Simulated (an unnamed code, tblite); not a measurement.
Removing and adding an electron: (Et2Al-mu-PH2)2 (C₈H₂₄Al₂P₂). Charge 0, multiplicity 1. Geometry: PBE-D4/def2-SVP. The unnamed code, gas phase; energy differences of separate SCF runs; the oxidised species was run as a doublet alone; the reduced species was run as a doublet alone.

```xyz
36

Al    0.0597    0.6208    1.9552
C    -0.9694   -0.3628    3.3393
C    -1.6719   -1.6463    2.8702
C     1.0972    2.2971    2.2081
C     1.8041    2.8445    0.9581
P     1.4306   -0.9404    0.6059
Al    0.2658   -0.5256   -1.5328
C    -0.6515   -2.1689   -2.1660
C    -1.4581   -2.9413   -1.1110
C     1.3375    0.7232   -2.6484
C     0.5216    1.4453   -3.7343
P    -1.2530    0.8330   -0.1319
H    -0.2735   -0.5916    4.1790
H    -1.7141    0.3464    3.7689
H    -2.2373   -2.1511    3.6835
H    -0.9507   -2.3933    2.4741
H    -2.3991   -1.4480    2.0536
H     0.4019    3.0639    2.6211
H     1.8394    2.1164    3.0195
H     1.0873    3.0686    0.1387
H     2.3645    3.7844    1.1547
H     2.5376    2.1191    0.5442
H     2.8411   -0.7147    0.6111
H     1.4059   -2.2983    1.0502
H     0.1223   -2.8314   -2.6181
H    -1.3115   -1.8772   -3.0153
H    -2.2642   -2.3185   -0.6667
H    -1.9488   -3.8505   -1.5216
H    -0.8205   -3.2794   -0.2658
H     2.1663    0.1402   -3.1128
H     1.8394    1.4656   -1.9878
H     0.0461    0.7308   -4.4407
H    -0.3008    2.0529   -3.2975
H     1.1389    2.1380   -4.3473
H    -2.6056    0.3804   -0.0498
H    -1.4772    2.1687   -0.5875
```

The xTB rows come from tblite. HOMO above LUMO, or a gap near zero within one spin, warns that the state may not be the lowest or that an electron is smeared out.

```
          level  −HOMO (eV)  vertical IE (eV)  −LUMO (eV)  vertical EA (eV)  HOMO–LUMO gap (eV)  IE − EA (eV)                                                                   remarks
       GFN1-xTB       10.23             12.28        5.50              3.52                4.73          8.76                                                                         –
PBE-D4/def2-SVP        5.54              7.60        1.55             -0.42                3.99          8.03  HOMO above zero (-1 doublet), gap within one spin near zero (+1 doublet)
```

Task: Estimate the rows for GFN2-xTB, PBE0-D4/def2-SVP.

Result: 
```
           level  −HOMO (eV)  vertical IE (eV)  −LUMO (eV)  vertical EA (eV)  HOMO–LUMO gap (eV)  IE − EA (eV)                       remarks
        GFN2-xTB        9.55             11.44        6.40              4.09                3.15          7.34                             –
PBE0-D4/def2-SVP        6.69              8.12        0.79             -0.52                5.90          8.64  HOMO above zero (-1 doublet)
```

   A HOMO above zero means that the electron is unbound at that level or that self-interaction error raises the level; the energy of removing that electron tells which. Raw xTB energy differences between charge states are shifted by several eV; the methods need an empirical correction for them. Sets without diffuse functions give affinities that are too small. A negative affinity means that the extra electron isn't bound; its size then hangs on the basis.

Wall-clock times with 36 atoms in the input: PBE-D4/def2-SVP single point in the unnamed code (3 runs), 4.2 to 9 s each on 4 threads; PBE0-D4/def2-SVP single point in the unnamed code (3 runs), 10 to 24 s each on 4 threads. They ran on Intel Xeon 6975P-C. Each time covers all that its run computed. The hosts were shared, and the unnamed code was a development build.
